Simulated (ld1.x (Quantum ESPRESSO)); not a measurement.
**Pr (Z = 59): RRKJ pseudisation with PBE, fully relativistic reference atom.**

```
Element                 : praseodymium (Pr)
Generator               : ld1.x (Quantum ESPRESSO) 7.5
Type                    : norm-conserving RRKJ (Kleinman–Bylander form)
Functional              : PBE
Relativity              : fully relativistic
Frozen core             : [Kr] 4d10 5s2
Valence charge          : 11
Reference configuration : 4f3 5p6 5d0 6s1.5 6p0 (charge +0.5)
Partial waves           : 5p (bound): rc 2.15 bohr; 5d (bound, empty): rc 2.60 bohr; 4f (bound): rc 1.80 bohr; 6s (bound): rc 3.60 bohr
Local potential         : the s channel
Core correction         : a·sin(br)/r model core inside 1.85 bohr
```

Open shells are filled in proportion to 2j + 1 (rel_dist='average').

All-electron outer shells of the reference configuration (PBE, scalar-relativistic, ld1.x):

| shell | level (eV) | outermost node (bohr) | outermost maximum (bohr) |
| --- | --- | --- | --- |
| 4d | -113.24 | 0.30 | 0.64 |
| 5s | -41.81 | 0.74 | 1.35 |
| 5p | -24.26 | 0.79 | 1.53 |
| 6s | -5.70 | 1.81 | 3.75 |
| 5d | -4.56 | 0.91 | 2.25 |
| 4f | -4.00 | – | 0.69 |
| 6p | -3.15 | 2.16 | 4.76 |

Does this generation succeed?

No. ld1.x (Quantum ESPRESSO) 7.5 stopped with "compute_chi: n is too large": near the origin the numerical χ = (ε − T − V_loc)φ did not join its small-r series within 0.05 bohr.

Cost: the calculation behind this lasted 0.79 s of wall time on one thread (processor not recorded).
